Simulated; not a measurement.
Results of a calculation; reference values are marked as such.
Species: Mc XVII. Configuration: [Rn] 5f(5/2: 5, 7/2: 8) (not the ground configuration). Code: a radial shooting solver on a logarithmic mesh with Libxc functionals. Model: Dirac Kohn-Sham, PBE, spin-unpolarised, spherical densities, finite nucleus; Fermi nuclear charge, rms radius 6.1 fm (estimated from 0.836 A^(1/3) + 0.57 fm).

Unscreened Slater integrals over Kohn-Sham orbitals (eV). Large and small components are both included.

integral,value
"F0(6p3/2,6p3/2)",23.797
"F2(6p3/2,6p3/2)",13.143
"F0(6p3/2,5f7/2)",27.718
"F2(6p3/2,5f7/2)",11.265
"G2(6p3/2,5f7/2)",4.5070
"G4(6p3/2,5f7/2)",3.8559
"F0(6p3/2,5f5/2)",27.838
"F2(6p3/2,5f5/2)",11.112
"G2(6p3/2,5f5/2)",4.2592
"G4(6p3/2,5f5/2)",3.6810
"F0(6p3/2,6p1/2)",25.543
"G2(6p3/2,6p1/2)",11.646
"F0(5f7/2,5f7/2)",38.141
"F2(5f7/2,5f7/2)",19.675
"F4(5f7/2,5f7/2)",13.259
"F6(5f7/2,5f7/2)",9.9186
"F0(5f7/2,5f5/2)",38.519
"F2(5f7/2,5f5/2)",19.844
"F4(5f7/2,5f5/2)",13.368
"G2(5f7/2,5f5/2)",19.769
"G4(5f7/2,5f5/2)",13.326
"G6(5f7/2,5f5/2)",9.9694
"F0(5f7/2,6p1/2)",31.427
"G4(5f7/2,6p1/2)",6.7092
"F0(5f5/2,5f5/2)",38.912
"F2(5f5/2,5f5/2)",20.037
"F4(5f5/2,5f5/2)",13.501
"F0(5f5/2,6p1/2)",31.604
"G2(5f5/2,6p1/2)",8.2121
"F0(6p1/2,6p1/2)",28.094

The calculation behind this needed 0.24 s (wall time) on one thread (processor not recorded).
